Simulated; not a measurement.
`CC#CBO` + H₂O → `CC#CO` + `BO`  (formal hydrolysis of a C–B bond)

Isolated molecules relaxed with PBE0-D4/def2-TZVP; ΔE leaves out vibrations. CCSD(T)/CBS is the MP2 limit (def2-TZVPP, def2-QZVPP) plus CCSD(T) − MP2 in def2-TZVPP, frozen cores. This one scheme is used for every species. Functionals use def2-TZVPP. Each species was taken in one conformer, which may not be the lowest.

CCSD(T)/CBS gives +164.0 kJ/mol.

Problem. Another level gave +145.6 kJ/mol. Which?
A. r2SCAN/def2-TZVPP
B. B97M-V/def2-TZVPP
C. BHLYP/def2-TZVPP
D. ωB97X-V/def2-TZVPP

Solution. D. ωB97X-V 145.6, r2SCAN 155.8, BHLYP 149.6, B97M-V 160.7 kJ/mol.

Largest T1 diagnostic among the species: 0.014.

At CCSD(T), def2-SVP lies −27.6 kJ/mol from the extrapolated value and def2-TZVPP −5.4 kJ/mol. In def2-TZVPP, CCSD(T) changes the Hartree–Fock value by +11.7 kJ/mol (the triples alone add +1.6 kJ/mol) and MP2 changes it by +18.4 kJ/mol. Leaving LDA and LC-ωPBE aside and taking each functional with its dispersion term where it has one, the values spread over 15.2 kJ/mol, from ωB97X-V to B97M-V. LDA lies −5.2 kJ/mol from PBE without D4.

CCSD(T)/CBS has its own doubt, a few kJ/mol and more with outer-core shells, so smaller differences from it don't rank the levels.

Wall times of runs on species here (3 to 10 atoms): PBE0-D4/def2-TZVPP single point (4 runs), 0.2 to 1.5 s each; PBE0-D4/def2-TZVP vibrational analysis (4 runs), 0.8 to 65 s each. They ran on 2 threads of AMD EPYC 9R45 or Intel Xeon Platinum 8488C (where recorded). Some hosts were shared with other jobs. The program was a development build.
